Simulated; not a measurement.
AlMe2(PH2) (C2H8AlP). The state is a triplet with charge 0. Geometry r2SCAN-D4/def2-SVP, that of the neutral singlet; atoms count from 1.

```csv
atom,x (Å),y (Å),z (Å)
Al1,-0.0411,0.0155,-0.1455
C2,-1.2694,-0.9074,1.0694
H3,-2.3034,-0.8671,0.6803
H4,-1.2862,-0.4723,2.0824
H5,-1.0280,-1.9799,1.1699
C6,0.8531,1.6819,0.3604
H7,1.4736,1.5413,1.2640
H8,0.1045,2.4505,0.6272
H9,1.4997,2.1085,-0.4230
P10,0.1713,-0.7912,-2.3333
H11,1.5879,-0.6109,-2.3925
H12,0.2381,-2.1688,-1.9593
```

At PBE0-D4/def2-TZVP a singlet of charge 0 lies 4.23 eV below the triplet at the same geometry.

Q: Estimate the Mulliken populations from the PBE0/def2-TZVP orbitals of the program.

A: 
```json
{"atom": "Al1", "charge (e)": "0.09", "spin (α − β)": "0.99"}
{"atom": "C2", "charge (e)": "-0.59", "spin (α − β)": "0.04"}
{"atom": "H3", "charge (e)": "0.14", "spin (α − β)": "0.00"}
{"atom": "H4", "charge (e)": "0.15", "spin (α − β)": "0.01"}
{"atom": "H5", "charge (e)": "0.14", "spin (α − β)": "0.00"}
{"atom": "C6", "charge (e)": "-0.58", "spin (α − β)": "0.05"}
{"atom": "H7", "charge (e)": "0.15", "spin (α − β)": "0.00"}
{"atom": "H8", "charge (e)": "0.15", "spin (α − β)": "0.01"}
{"atom": "H9", "charge (e)": "0.13", "spin (α − β)": "0.00"}
{"atom": "P10", "charge (e)": "-0.03", "spin (α − β)": "0.89"}
{"atom": "H11", "charge (e)": "0.13", "spin (α − β)": "0.00"}
{"atom": "H12", "charge (e)": "0.12", "spin (α − β)": "0.01"}
```
Mulliken values depend strongly on the basis.

Q: Where does the spin sit?

A: Summed by element: Al 0.99, C 0.09, H 0.03, P 0.89, of 2 unpaired in all. Largest on single atoms: Al1 0.99, P10 0.89, C6 0.05.

Q: And the Mayer bond orders between heavy atoms (over 0.3)?

A: Al1–C2 0.94 (1.96 Å); Al1–C6 0.96 (1.96 Å); Al1–P10 0.83 (2.34 Å).
